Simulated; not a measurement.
Kr I, 36 electrons, occupied as [Ar] 3d9 4s2 4p6 4d1 (not the ground configuration).

Method: scalar-relativistic Kohn-Sham, PBE, spin-polarised, spherical densities, finite nucleus; open shells are filled with parallel spins first; Fermi nuclear charge, rms radius 4.1884 fm; computed with a radial shooting solver on a logarithmic mesh with Libxc functionals.

Energy parts (hartree):
total: -2786.88298
kinetic: 2850.77359
electron-nucleus: -6698.94361
Hartree: 1156.78169
exchange-correlation: -95.49465

Orbitals (lengths in bohr, moments of r in powers of bohr; <r^-3> diverges for s and p1/2; r(90%) holds 90 % of the orbital's charge):
| orbital | occ. | eigenvalue (hartree) | <1/r> | r(90%) | <r^-3> | <r^4> |
|---|---|---|---|---|---|---|
| 1s up | 1 | -521.1977 | 36.76 | 0.0742 | - | 0.00001386 |
| 1s down | 1 | -521.1975 | 36.76 | 0.0742 | - | 0.00001386 |
| 2s up | 1 | -69.48731 | 8.163 | 0.284 | - | 0.002723 |
| 2s down | 1 | -69.44496 | 8.166 | 0.284 | - | 0.002719 |
| 2p up | 3 | -61.54129 | 7.982 | 0.261 | 1494 | 0.001970 |
| 2p down | 3 | -61.50964 | 7.985 | 0.261 | 1495 | 0.001967 |
| 3s up | 1 | -10.50226 | 2.726 | 0.780 | - | 0.1582 |
| 3s down | 1 | -10.44053 | 2.723 | 0.781 | - | 0.1590 |
| 3p up | 3 | -7.96687 | 2.578 | 0.811 | 227.8 | 0.1848 |
| 3p down | 3 | -7.90543 | 2.574 | 0.813 | 226.9 | 0.1861 |
| 3d up | 5 | -3.78627 | 2.323 | 0.875 | 28.22 | 0.2601 |
| 3d down | 4 | -3.72140 | 2.317 | 0.880 | 28.08 | 0.2653 |
| 4s up | 1 | -1.17881 | 0.9021 | 2.19 | - | 9.958 |
| 4s down | 1 | -1.16821 | 0.8995 | 2.19 | - | 10.01 |
| 4p up | 3 | -0.61765 | 0.7572 | 2.65 | 22.77 | 21.57 |
| 4p down | 3 | -0.60848 | 0.7559 | 2.65 | 22.64 | 21.52 |
| 4d up | 1 | -0.02488 | 0.1961 | 12.7 | 0.1711 | 10690 |
| 5s up | 0 | -0.10373 | 0.2426 | 8.03 | - | 1715 |
| 5p up | 0 | -0.04974 | 0.1615 | 11.4 | 0.7673 | 7109 |

The highest occupied level is 4d up at -0.677 eV. The configuration is held as typed, so some empty levels lie below it. The spin density at the nucleus is -0.275 e/bohr^3 (1s -0.051, 2s -1.793, 3s 1.162, 4s 0.406).

Run on one thread of a shared host, so times are rough (Intel(R) Xeon(R) Platinum 8375C CPU @ 2.90GHz): 0.27 s of CPU time, 0.27 s wall, 22 iterations on 2437 mesh points.
